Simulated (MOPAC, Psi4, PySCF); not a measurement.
Two rigid molecules brought together: C3H8 ··· C5H5N (SMILES CCC and c1ccncc1), singlet. Monomers: optimised at B3LYP-D3(BJ) (def2-TZVP), held rigid. Orientation: lowest of the rigid-body minima from ten starts at GFN2-xTB. R is the distance of the centres of mass, along which the second monomer moves.

RKS-B3LYP/6-31G* = restricted B3LYP/6-31G*, spherical d, no counterpoise correction run with PySCF; PM6, restricted, heats of formation (MOPAC); RKS-M06-2X/6-31G* = restricted M06-2X/6-31G*, spherical d, no counterpoise correction (PySCF); SAPT0/jun-cc-pVDZ, frozen core (Psi4).

Interaction energies in kJ/mol:

| R / Å | RKS-B3LYP/6-31G* | PM6 | RKS-M06-2X/6-31G* |
|---|---|---|---|
| 3.12 | 44.83 | 16.75 | 14.44 |
| 3.31 | 21.22 | 2.97 | -3.32 |
| 3.54 | 7.14 | -2.00 | -10.59 |
| 3.73 | 1.84 | -2.35 | -11.07 |
| 3.89 | -0.33 | -1.92 | -9.98 |
| 4.15 | -1.56 | -1.14 | -7.61 |
| 4.46 | -1.44 | -0.59 | -5.30 |
| 4.70 | -1.01 | -0.37 | -3.87 |
| 5.23 | -0.28 | -0.17 | -1.44 |
| 5.96 | -0.07 | -0.08 | -0.23 |
| 6.93 | -0.04 | -0.04 | -0.07 |
| 8.19 | -0.02 | -0.02 | -0.04 |

### Question
Predict the corresponding SAPT0/jun-cc-pVDZ column.

### Answer
3.12: 23.55; 3.31: 4.78; 3.54: -5.16; 3.73: -7.90; 3.89: -8.34; 4.15: -7.49; 4.46: -5.80; 4.70: -4.59; 5.23: -2.65; 5.96: -1.28; 6.93: -0.54; 8.19: -0.20 (kJ/mol).
